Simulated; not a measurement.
Charge is removed step by step from the 6s down level of neutral bohrium, starting from [Xe] 4f14 5d10 5f14 6s(up 1, down 1) 6p6 6d5 7s2. All-electron calculation, non-relativistic Kohn-Sham, TPSS, spin-polarised, spherical densities, point nucleus; open shells are filled with parallel spins first (spin-orbit coupling, left out, can overturn this in heavy ions); meta-GGA in the generalised Kohn-Sham scheme; relativity is left out, which matters for an element this heavy. Program: a radial shooting solver on a logarithmic mesh with Libxc functionals.

removed (e)  E - E(0) (eV)  eigenvalue (eV)  E minus straight line (eV)
0                    0.000          -58.992                       0.000
0.1                  5.950          -60.010                      -0.484
0.2                 12.003          -61.048                      -0.865
0.3                 18.160          -62.105                      -1.142
0.4                 24.424          -63.180                      -1.312
0.5                 30.797          -64.272                      -1.373
0.6                 37.279          -65.380                      -1.324
0.7                 43.873          -66.503                      -1.164
0.8                 50.580          -67.641                      -0.891
0.9                 57.402          -68.792                      -0.503
1                   64.339          -69.956                       0.000

Removing the whole electron costs 64.339 eV by Delta-SCF, against 58.992 eV from minus the eigenvalue at the starting occupation. Slater's transition state (half an electron removed) gives 64.272 eV. Integrating minus the eigenvalue over the occupation (Janak's theorem) gives 64.339 eV. The mean slope of the eigenvalue, de/dn, is 11.0 eV per electron.

Cost: 11 timed runs behind this took 0.21 to 0.25 s of wall time each (median 0.24 s), on one thread (processor not recorded).
